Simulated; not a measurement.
The gradient vanishes at this geometry of SiH(SiH3)3.

```xyz
14

Si    -0.0640     0.0000     0.6458
H     -0.1948     0.0000     2.1424
Si     2.2290     0.0000     0.0803
H      3.0741     0.0000     1.3153
H      2.5738    -1.2112    -0.7294
H      2.5738     1.2112    -0.7294
Si    -1.1045     1.9312    -0.1945
H     -0.9827     1.9556    -1.6864
H     -2.5576     1.9610     0.1648
H     -0.4512     3.1618     0.3536
Si    -1.1045    -1.9312    -0.1945
H     -0.9827    -1.9556    -1.6864
H     -0.4512    -3.1618     0.3536
H     -2.5576    -1.9610     0.1648
```
Charge 0, spin multiplicity 1.

Q: Is this stationary point a minimum or a saddle point for PBE/def2-TZVP, restricted? Give the evidence from the Hessian.

A: First-order saddle, 85i cm⁻¹. Modes (cm⁻¹): 85i, 82, 82, 92, 99, 106, 334, 404, 426, 432, 437, 456 (the lowest ones). The lowest imaginary mode moves mainly H4, H5, H6. Stepping along it and relaxing lowers the energy by 0.79 kcal/mol: the bonds are kept, in a shape that is tetrahedral (that point against this one: another conformation, H–Si–Si–Si torsions 58/59° against 1/59°), and the point group is then C3v (minimum).
